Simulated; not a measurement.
Reactions of CH$_{5}$BF$_{2}$Si (`C[SiH2]B(F)F`).

Gas-phase electronic energies from the program, PBE0-D4/def2-TZVP geometries. CCSD(T)/CBS is the MP2 limit (def2-TZVPP, def2-QZVPP) plus CCSD(T) − MP2 in def2-TZVPP, frozen cores. This one scheme is used for every species. Functionals use def2-TZVPP. def2 core potentials past Kr. For I, Se, Sn, Ti outer-core shells are correlated without core-valence functions, which leaves a few kJ/mol of doubt a bond. Scalar relativity is left out up to krypton. One conformer a species, not always the lowest.

```json
{"reaction": "`C[SiH2]B(F)F` + NH₃ → `C[SiH2]B(N)F` + H–F", "ωB97M-V (eV)": "0.31", "B2PLYP (eV)": "0.33", "ωB97X-V (eV)": "0.32", "CCSD(T)/CBS(def2) (eV)": "0.26"}
{"reaction": "`C[SiH2]B(F)F` → `CB(F)[SiH2]F`", "ωB97M-V (eV)": "0.27", "B2PLYP (eV)": "0.25", "ωB97X-V (eV)": "0.26", "CCSD(T)/CBS(def2) (eV)": "0.24"}
{"reaction": "`C[SiH2]B(F)F` → `BC(F)[SiH2]F`", "ωB97M-V (eV)": "2.53", "B2PLYP (eV)": "2.58", "ωB97X-V (eV)": "2.53", "CCSD(T)/CBS(def2) (eV)": "2.58"}
{"reaction": "`C[SiH2]B(F)F` → `CB(F)F` + `[SiH2]`", "ωB97M-V (eV)": "1.98", "B2PLYP (eV)": "1.98", "ωB97X-V (eV)": "2.17", "CCSD(T)/CBS(def2) (eV)": "2.04"}
{"reaction": "`C[SiH2]B(F)F` + `CCI` → `FB(F)I` + `CC[SiH2]C`", "ωB97M-V (eV)": "-1.07", "B2PLYP (eV)": "-1.00", "ωB97X-V (eV)": "-1.01", "CCSD(T)/CBS(def2) (eV)": "-0.99"}
{"reaction": "`C[SiH2]B(F)F` → `FBF` + `C[SiH]`", "ωB97M-V (eV)": "2.12", "B2PLYP (eV)": "2.10", "ωB97X-V (eV)": "2.31", "CCSD(T)/CBS(def2) (eV)": "2.16"}
{"reaction": "`C[SiH2]B(F)F` + dimethylamine → `C[SiH2]N(C)C` + `FBF`", "ωB97M-V (eV)": "-0.76", "B2PLYP (eV)": "-0.74", "ωB97X-V (eV)": "-0.70", "CCSD(T)/CBS(def2) (eV)": "-0.77"}
{"reaction": "`C[SiH2]B(F)F` + HCl → `FB(F)Cl` + `C[SiH3]`", "ωB97M-V (eV)": "-1.04", "B2PLYP (eV)": "-1.05", "ωB97X-V (eV)": "-0.99", "CCSD(T)/CBS(def2) (eV)": "-0.99"}
{"reaction": "`C[SiH2]B(F)F` + `[SH][Ti]([Cl])([Cl])[Cl]` → `C[SiH2][S][Ti]([Cl])([Cl])[Cl]` + `FBF`", "ωB97M-V (eV)": "-1.09", "B2PLYP (eV)": "-1.07", "ωB97X-V (eV)": "-1.03", "CCSD(T)/CBS(def2) (eV)": "-1.16"}
{"reaction": "`C[SiH2]B(F)F` + `C[O][SnH2][SeH]` → `C[O][SnH2][Se]C` + `FB(F)[SiH3]`", "ωB97M-V (eV)": "0.54", "B2PLYP (eV)": "0.51", "ωB97X-V (eV)": "0.52", "CCSD(T)/CBS(def2) (eV)": "0.50"}
```

Largest T1 diagnostic: 0.026, for `[SH][Ti]([Cl])([Cl])[Cl]`, so its coupled-cluster energy is less sure.

Wall-clock times of runs on species here (2 to 16 atoms): PBE0-D4/def2-TZVPP single point (23 runs), 0.15 to 8.6 s each on 2 to 4 threads, plus one NVIDIA H100 GPU for 3 of the runs; wB97M-V/def2-TZVPP single point (23 runs), 0.55 to 33 s each on 2 to 4 threads, plus one NVIDIA H100 GPU for 3 of the runs; MP2/def2-QZVPP single point (15 runs), 4.9 to 34 s each on 2 to 4 threads, plus one NVIDIA H100 GPU for 4 of the runs; PBE0-D4/def2-TZVP vibrational analysis (20 runs), 0.9 s to 7.6 min each on 2 to 4 threads, plus one NVIDIA H100 GPU for 2 of the runs. They ran on various AMD EPYC, Arm Neoverse and Intel Xeon processors (where recorded). Some hosts and some GPUs were shared, so the times are rough. The program was a development build.
